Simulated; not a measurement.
Species: the francium ion Fr41+. Configuration: [Kr] 4d10.

Method: scalar-relativistic Kohn-Sham, SCAN, spin-polarised, spherical densities, finite nucleus; meta-GGA in the generalised Kohn-Sham scheme; Fermi nuclear charge, rms radius 5.6951 fm; computed with a radial shooting solver on a logarithmic mesh with Libxc functionals.

Energy parts (eV):
total: -632264.79
kinetic: 731458.22
electron-nucleus: -1503416.76
Hartree: 149400.34
exchange-correlation: -9706.59

Orbitals (lengths in bohr, moments of r in powers of bohr; <r^-3> diverges for s and p1/2):
orbital,occ.,eigenvalue (eV),<r^-3>
1s,2,-103189.5,-
2s,2,-20358.93,-
2p,6,-17484.50,37600
3s,2,-6356.359,-
3p,6,-5539.047,9080
3d,10,-4775.127,1052
4s,2,-2702.883,-
4p,6,-2411.274,2771
4d,10,-2109.555,311.9

The highest occupied level is 4d at -2109.6 eV. The electron density at the nucleus is 4.455e+06 e/bohr^3 (large components only). Summed over all electrons, <r^2> = 2.953 bohr^2, which gives a Langevin (diamagnetic) susceptibility term of -2.34 x 10^-6 cm^3/mol.

The run behind this took 0.19 s of wall time on one thread (processor not recorded).
